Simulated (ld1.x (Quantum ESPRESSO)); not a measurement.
## Pseudopotential generation for chromium: RRKJ, Wu–Cohen, non-relativistic.

* Element: Cr (Z = 24)
* Generator: ld1.x (Quantum ESPRESSO) 7.5
* Type: norm-conserving RRKJ (Kleinman–Bylander form)
* Functional: Wu–Cohen
* Relativity: non-relativistic
* Frozen core: [Ar]
* Valence charge: 6
* Reference configuration: 3d5 4s0.75 4p0.25
* Partial waves: 4s (bound): rc 2.25 bohr; 4p (bound): rc 3.30 bohr; 3d (bound): rc 1.35 bohr
* Local potential: the d channel
* Core correction: Bessel-smoothed model core, default radius (core density twice the valence density)
* rho0: 0.02

All-electron outer shells of the reference configuration (Wu–Cohen, non-relativistic, ld1.x):

```tsv
shell	level (eV)	outermost node (bohr)	outermost maximum (bohr)
3p	-45.39	0.33	0.80
4s	-4.17	1.13	2.78
3d	-3.37	–	0.84
4p	-1.13	1.25	3.85
```

Question: Does the generator finish with these settings?

Answer: No. ld1.x (Quantum ESPRESSO) 7.5 stopped with "compute_chi: n is too large": the Bessel-function wave could not be built (negative determinant in compute_phi), and the routine for χ then failed on it.

Run time: the run behind this lasted 0.09 s of wall time on one thread (processor not recorded).
